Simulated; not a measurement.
Sg, configuration [Rn] 5f14 6d4 7p2 (not the ground configuration).

All-electron calculation, scalar-relativistic Kohn-Sham, r2SCAN, spin-polarised, spherical densities, finite nucleus; open shells are filled with parallel spins first (spin-orbit coupling, left out, can overturn this in heavy ions); meta-GGA in the generalised Kohn-Sham scheme; Fermi nuclear charge, rms radius 5.97 fm (estimated from 0.836 A^(1/3) + 0.57 fm). Program: a radial shooting solver on a logarithmic mesh with Libxc functionals.

Energy parts (hartree):
| part | energy |
|---|---|
| total | -40459.1454 |
| kinetic | 51260.8047 |
| electron-nucleus | -105770.0147 |
| Hartree | 14664.1141 |
| exchange-correlation | -614.0495 |

Orbitals (lengths in bohr, moments of r in powers of bohr):
| orbital | occ. | eigenvalue (hartree) | <r> | <r^4> |
|---|---|---|---|---|
| 1s down | 1 | -6095.741 | 0.01087 | 8.802e-08 |
| 1s up | 1 | -6095.741 | 0.01087 | 8.802e-08 |
| 2s up | 1 | -1209.928 | 0.04557 | 0.00001112 |
| 2s down | 1 | -1209.923 | 0.04557 | 0.00001112 |
| 2p up | 3 | -942.9607 | 0.04465 | 0.00001217 |
| 2p down | 3 | -942.9564 | 0.04465 | 0.00001217 |
| 3s up | 1 | -319.7157 | 0.1183 | 0.0003922 |
| 3s down | 1 | -319.7155 | 0.1183 | 0.0003922 |
| 3p up | 3 | -247.6574 | 0.1262 | 0.0005381 |
| 3p down | 3 | -247.6571 | 0.1262 | 0.0005381 |
| 3d up | 5 | -198.4899 | 0.1160 | 0.0004281 |
| 3d down | 5 | -198.4875 | 0.1160 | 0.0004281 |
| 4s up | 1 | -88.63240 | 0.2529 | 0.007422 |
| 4s down | 1 | -88.62956 | 0.2529 | 0.007422 |
| 4p up | 3 | -65.20188 | 0.2792 | 0.01134 |
| 4p down | 3 | -65.19991 | 0.2792 | 0.01133 |
| 4d up | 5 | -46.37625 | 0.2884 | 0.01386 |
| 4d down | 5 | -46.37342 | 0.2884 | 0.01386 |
| 4f up | 7 | -28.12608 | 0.2763 | 0.01326 |
| 4f down | 7 | -28.12323 | 0.2762 | 0.01326 |
| 5s up | 1 | -21.62033 | 0.5077 | 0.1152 |
| 5s down | 1 | -21.61090 | 0.5077 | 0.1153 |
| 5p up | 3 | -14.02062 | 0.5802 | 0.2016 |
| 5p down | 3 | -14.01364 | 0.5804 | 0.2017 |
| 5d up | 5 | -7.35752 | 0.6620 | 0.3676 |
| 5d down | 5 | -7.35220 | 0.6619 | 0.3664 |
| 6s up | 1 | -3.52325 | 1.089 | 2.514 |
| 6s down | 1 | -3.48944 | 1.080 | 2.413 |
| 6p up | 3 | -1.67886 | 1.378 | 6.824 |
| 6p down | 3 | -1.59779 | 1.354 | 6.258 |
| 5f up | 7 | -1.23979 | 0.8656 | 1.501 |
| 5f down | 7 | -1.22150 | 0.8563 | 1.384 |
| 6d up | 4 | -0.28486 | 2.202 | 60.74 |
| 7p up | 2 | -0.12006 | 4.256 | 677.2 |

The highest occupied level is 7p up at -3.267 eV. Summed over all electrons, <r^2> = 102.6 bohr^2, which gives a Langevin (diamagnetic) susceptibility term of -81.3 x 10^-6 cm^3/mol. The spin density at the nucleus is -137.6 e/bohr^3 (1s -1.1, 2s -8.1, 3s 5.5, 4s 9.2, 5s 2.6, 6s -145.7).

Timing: the run behind this took 0.3 s on one thread of AMD EPYC 7R43. The host was shared with other jobs.
